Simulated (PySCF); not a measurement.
Donors bound to Ga(F)3. Isolated molecules, 0 K electronic values unless said otherwise. One relaxed conformer stands for each flexible species; it need not be the lowest. Strings in code marks are SMILES.

Method: PySCF with PBE-D3(BJ)/def2-TZVP // PBE-D3(BJ)/def2-SVP. All candidates: neutral, multiplicity 1. Excitations are Tamm–Dancoff values on a coarser integration grid. The basis has no diffuse functions, so Rydberg states are missing or too high.

| Item | Value |
|---|---|
| T1 excitation (TDA) | 5.46 eV |
| HOMO | -7.98 eV |
| LUMO | -2.52 eV |

### Question
Which member has these values?
A. [Ga(F)3(CH3CN)]
B. [Ga(F)3(O(CH3)2)]
C. `[F][Ga]([F])[F]`
D. [Ga(F)3(NH3)]

### Answer
A, [Ga(F)3(CH3CN)]. The others give [Ga(F)3(O(CH3)2)]: 6.17 eV, -8.02 eV, -1.74 eV; `[F][Ga]([F])[F]`: 5.86 eV, -9.63 eV, -3.58 eV; [Ga(F)3(NH3)]: 6.40 eV, -8.25 eV, -1.76 eV
